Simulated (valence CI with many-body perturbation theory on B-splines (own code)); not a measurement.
# E1 line list for Pa58+

Computed by valence CI with perturbative core correlation (CI+MBPT): five valence electrons over a frozen Dirac-Fock core [Ar] 3d10, radial functions for each j: 11 s, 11 p, 10 d, 8 f, 5 g, 2 h, with the one-electron correlation potential Σ1, the two-electron term Σ2, the three-electron term Σ3, Breit, model QED; selected CI, second order for the rest, scaled by the run's own slope (own B-spline code, finite nucleus).

The last digits are not significant, and no measured levels were compared; by estimate large intervals hold to a few tenths of a per cent, small ones and those within an open d or f shell to about a per cent. Among the levels kept, up to 2000 cm⁻¹ of a level comes from second order outside the variational space, and about a tenth of that is noise between levels of different J, which matters for small intervals.

Lines 151 to 200 of 584 in falling wavelength, among levels below 1056.9 eV, chosen from the strongest by gf and those to the six lowest levels. Wavelengths and rates use the calculated energies. Electric multipoles are in the length gauge with retardation, E1 and E2 with the static RPA response of the core. Weak lines are less certain than strong ones. Lines between different terms over intervals too small for the method are left out, as are lines whose strength nearly cancels. Where a level lies close to another of its J and parity, the split of strength between their lines is uncertain. The highest levels of a list are the least certain.

Levels are named by their leading jj configuration (3d3/2^4 stands for four electrons in 3d with j = 3/2), which in mixed levels can hold well under half, so a name can repeat and another be missing. Letters in brackets count levels of one name in rising energy.

```csv
λ vac (Å),Upper,Lower,A (s⁻¹),log gf,Branch %
45.96,(4s 4p1/2^2 4p3/2 4d5/2) J=3/2 [a],(4s 4p1/2^2 4p3/2^2) J=3/2,2.28e+11,-0.54,31.2
45.77,(4s^2 4p1/2 4p3/2 4f7/2) J=5/2 [b],(4s^2 4p1/2 4p3/2 4d5/2) J=5/2 [a],2.77e+11,-0.28,45.9
45.73,(4s 4p1/2^2 4p3/2 4f7/2) J=9/2 [b],(4s 4p1/2^2 4p3/2 4d5/2) J=7/2 [a],2.24e+11,-0.15,10.1
45.72,(4s 4p1/2^2 4d5/2^2) J=5/2,(4s 4p1/2^2 4p3/2 4d5/2) J=3/2 [b],4.22e+11,-0.10,25.7
45.61,(4s 4p1/2^2 4d3/2 4d5/2) J=5/2 [b],(4s 4p1/2^2 4p3/2 4d3/2) J=5/2 [b],1.23e+11,-0.64,17.1
45.49,(4s 4p1/2^2 4p3/2 4f7/2) J=9/2 [a],(4s 4p1/2^2 4p3/2 4d5/2) J=9/2,1.67e+11,-0.29,27.7
45.38,(4s 4p1/2^2 4d3/2 4d5/2) J=3/2 [b],(4s 4p1/2^2 4p3/2 4d3/2) J=1/2 [b],8.83e+10,-0.96,13.6
45.33,(4s 4p1/2^2 4p3/2 4f7/2) J=5/2 [b],(4s 4p1/2^2 4p3/2 4d5/2) J=3/2 [a],9.84e+10,-0.74,4.4
45.18,(4s^2 4p1/2 4p3/2 4f7/2) J=3/2,(4s^2 4p1/2 4p3/2 4d5/2) J=3/2 [a],2.94e+11,-0.44,55.7
45.10,(4s^2 4p3/2^2 4d5/2) J=1/2,(4s^2 4p3/2^3) J=3/2,2.84e+11,-0.76,97.3
45.09,(4s^2 4p1/2 4p3/2 4f7/2) J=7/2 [c],(4s^2 4p1/2 4p3/2 4d5/2) J=7/2 [a],1.25e+11,-0.52,6.9
45.05,(4s 4p1/2^2 4d5/2^2) J=3/2,(4s 4p1/2^2 4p3/2 4d5/2) J=5/2 [b],1.63e+11,-0.70,11.2
45.01,(4s^2 4p1/2 4p3/2 4f7/2) J=9/2 [b],(4s^2 4p1/2 4p3/2 4d5/2) J=7/2 [a],5.04e+10,-0.81,10.2
44.95,(4s 4p1/2^2 4d5/2^2) J=9/2,(4s 4p1/2^2 4p3/2 4d5/2) J=7/2 [b],4.77e+11,0.16,27.8
44.88,(4s^2 4p1/2 4d5/2^2) J=3/2,(4s^2 4p1/2 4p3/2 4d5/2) J=1/2,5.62e+11,-0.17,33.5
44.85,(4s 4p1/2 4p3/2^2 4d5/2) J=3/2 [a],(4s 4p1/2 4p3/2^3) J=5/2,1.74e+11,-0.68,7.8
44.85,(4s^2 4p1/2 4p3/2 4d5/2) J=3/2 [a],(4s^2 4p1/2 4p3/2^2) J=5/2,4.98e+10,-1.22,10.5
44.82,(4s^2 4p1/2 4d3/2 4d5/2) J=7/2 [a],(4s^2 4p1/2 4p3/2 4d3/2) J=7/2,1.49e+11,-0.45,32.9
44.81,(4s 4p1/2^2 4p3/2 4f7/2) J=7/2 [b],(4s 4p1/2^2 4p3/2 4d5/2) J=5/2 [a],6.08e+10,-0.83,3.0
44.78,(4s 4p1/2^2 4d5/2^2) J=7/2,(4s 4p1/2^2 4p3/2 4d5/2) J=5/2 [b],1.23e+12,0.47,67.2
44.76,(4s 4p1/2^2 4d3/2 4d5/2) J=7/2 [a],(4s 4p1/2^2 4p3/2 4d3/2) J=7/2,7.74e+10,-0.73,16.4
44.74,(4s 4p1/2 4p3/2^2 4d5/2) J=1/2 [a],(4s 4p1/2 4p3/2^3) J=3/2 [a],2.59e+11,-0.81,16.2
44.56,(4s^2 4p1/2 4d5/2^2) J=3/2,(4s^2 4p1/2 4p3/2 4d5/2) J=3/2 [b],1.02e+11,-0.91,6.1
44.53,(4s 4p1/2^2 4d5/2^2) J=3/2,(4s 4p1/2^2 4p3/2 4d5/2) J=3/2 [b],3.08e+11,-0.44,21.1
44.52,(4s^2 4p1/2 4d5/2^2) J=5/2,(4s^2 4p1/2 4p3/2 4d5/2) J=3/2 [b],5.58e+11,0.00,38.1
44.49,(4s 4p1/2 4p3/2^2 4d5/2) J=7/2 [b],(4s 4p1/2 4p3/2^3) J=5/2,6.91e+10,-0.79,4.2
44.42,(4s^2 4p1/2 4p3/2 4d5/2) J=5/2 [a],(4s^2 4p1/2 4p3/2^2) J=5/2,3.03e+11,-0.27,66.4
44.35,(4s 4p1/2^2 4d3/2 4d5/2) J=1/2,(4s 4p1/2^2 4p3/2 4d3/2) J=1/2 [b],4.67e+11,-0.56,57.9
44.31,(4s 4p1/2^2 4d3/2 4d5/2) J=5/2 [b],(4s 4p1/2^2 4p3/2 4d3/2) J=3/2 [b],2.19e+11,-0.41,30.6
44.27,(4s^2 4p1/2 4d3/2 4f5/2) J=3/2 [a],(4s^2 4p1/2 4d3/2^2) J=3/2,1.16e+11,-0.86,13.0
44.25,(4s^2 4p1/2 4d3/2 4d5/2) J=7/2 [b],(4s^2 4p1/2 4p3/2 4d3/2) J=5/2 [b],7.13e+10,-0.78,1.7
44.23,(4s^2 4p1/2 4p3/2 4f5/2) J=5/2 [b],(4s^2 4p1/2 4p3/2 4d3/2) J=3/2 [b],1.33e+11,-0.63,3.0
44.22,(4s^2 4p1/2 4d3/2 4d5/2) J=9/2,(4s^2 4p1/2 4p3/2 4d3/2) J=7/2,2.04e+11,-0.22,81.9
44.18,(4s^2 4p1/2 4d5/2^2) J=7/2,(4s^2 4p1/2 4p3/2 4d5/2) J=7/2 [b],8.66e+10,-0.69,4.1
44.17,(4s^2 4p1/2 4p3/2 4f5/2) J=5/2 [a],(4s^2 4p1/2 4p3/2 4d3/2) J=5/2 [b],9.11e+10,-0.80,4.6
44.13,(4s^2 4p1/2 4d5/2^2) J=9/2,(4s^2 4p1/2 4p3/2 4d5/2) J=7/2 [b],1.33e+12,0.59,83.5
44.05,(4s 4p1/2^2 4d3/2 4d5/2) J=3/2 [b],(4s 4p1/2^2 4p3/2 4d3/2) J=3/2 [b],2.67e+11,-0.51,41.1
44.02,(4s 4p1/2^2 4p3/2 4f7/2) J=5/2 [b],(4s 4p1/2^2 4p3/2 4d5/2) J=5/2 [a],2.22e+11,-0.41,9.8
43.99,(4s 4p1/2^2 4d5/2^2) J=3/2,(4s 4p1/2^2 4p3/2 4d5/2) J=1/2,4.72e+11,-0.26,32.3
43.97,(4s^2 4p1/2 4d5/2^2) J=5/2,(4s^2 4p1/2 4p3/2 4d5/2) J=7/2 [b],1.88e+11,-0.48,12.9
43.92,(4s^2 4p1/2 4d5/2^2) J=7/2,(4s^2 4p1/2 4p3/2 4d5/2) J=5/2 [b],1.54e+12,0.55,72.6
43.84,(4s 4p1/2^2 4d3/2 4d5/2) J=9/2,(4s 4p1/2^2 4p3/2 4d3/2) J=7/2,1.55e+11,-0.35,56.1
43.80,(4s^2 4p1/2 4p3/2 4f5/2) J=5/2 [b],(4s^2 4p1/2 4p3/2 4d3/2) J=5/2 [b],7.60e+10,-0.88,1.7
43.76,(4s^2 4p1/2 4d5/2^2) J=3/2,(4s^2 4p1/2 4p3/2 4d5/2) J=5/2 [b],1.22e+11,-0.85,7.3
43.73,(4s 4p1/2^2 4d5/2^2) J=1/2,(4s 4p1/2^2 4p3/2 4d5/2) J=3/2 [b],7.74e+11,-0.35,54.4
43.72,(4s^2 4p1/2 4p3/2 4d5/2) J=3/2 [a],(4s^2 4p1/2 4p3/2^2) J=3/2,4.16e+11,-0.32,88.2
43.68,(4s 4p1/2 4p3/2^2 4d5/2) J=5/2 [a],(4s 4p1/2 4p3/2^3) J=3/2 [a],7.65e+10,-0.88,5.0
43.63,(4s^2 4p1/2 4d3/2 4d5/2) J=7/2 [a],(4s^2 4p1/2 4p3/2 4d3/2) J=5/2 [a],2.60e+11,-0.23,57.4
43.62,(4s 4p1/2^2 4p3/2 4d5/2) J=5/2 [a],(4s 4p1/2^2 4p3/2^2) J=5/2,4.56e+11,-0.11,49.3
43.62,(4s 4p1/2^2 4d3/2 4d5/2) J=7/2 [a],(4s 4p1/2^2 4p3/2 4d3/2) J=5/2 [a],2.75e+11,-0.20,58.4
```

Timing: the calculation behind this needed 9.3 min on one thread of Arm Neoverse N1. The host was shared with other jobs.
